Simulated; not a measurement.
One change: `C[N]=[W]([CH3])(=[N]C)[O]C` becomes `C[N]=[W]([NH2])(=[N]C)[O]C`.

PBE0-D4/def2-TZVP geometries, multiplicity 1. Each molecule was computed in one conformer, which needn't be the lowest.

Elements past krypton have def2 core potentials.

```tsv
property	`C[N]=[W]([CH3])(=[N]C)[O]C`
size of the dipole moment (PBE/def2-TZVPP) / D	1.39
HOMO energy (PBE/def2-TZVPP) / eV	-5.31
HOMO energy (ωB97M-V/def2-TZVPP) / eV	-8.78
LUMO energy (B3LYP/def2-TZVPP) / eV	-0.84
HOMO energy (B3LYP/def2-TZVPP) / eV	-6.36
HOMO energy (PBE0/def2-TZVPP) / eV	-6.56
```

Q: What does the change do to each property? (Best estimate.)

A: Computed: 
```csv
property,`C[N]=[W]([NH2])(=[N]C)[O]C`,shift
size of the dipole moment (PBE/def2-TZVPP) / D,1.20,-0.19
HOMO energy (PBE/def2-TZVPP) / eV,-5.23,0.08
HOMO energy (ωB97M-V/def2-TZVPP) / eV,-8.70,0.08
LUMO energy (B3LYP/def2-TZVPP) / eV,-0.21,0.63
HOMO energy (B3LYP/def2-TZVPP) / eV,-6.28,0.08
HOMO energy (PBE0/def2-TZVPP) / eV,-6.49,0.07
```

With PBE0 the HOMO rises by 0.07 eV and the LUMO rises by 0.63 eV, so the gap widens by about 0.56 eV. PBE moves the HOMO by 0.08 eV and ωB97M-V by 0.08 eV. Dipoles are sizes alone; their direction can turn.

Positive LUMOs are unbound, so they and the gaps depend on the basis.

B3LYP here is the variant with VWN-RPA as its local correlation; programs differ in this.

Wall times of runs on species here (19 to 20 atoms): B97M-V/def2-TZVPP single point (2 runs), 5.5 to 12 s each; wB97M-V/def2-TZVPP single point (2 runs), 6 to 12 s each; PBE0-D4/def2-TZVPP single point (2 runs), 5.5 to 14 s each; PBE0-D4/def2-TZVP relaxation (2 runs), 91 s to 2.4 min each. They ran on one NVIDIA H100 GPU, with 4 to 5 threads of AMD EPYC 7R13. The hosts and some GPUs were shared, so the times are rough. The program was a development build.
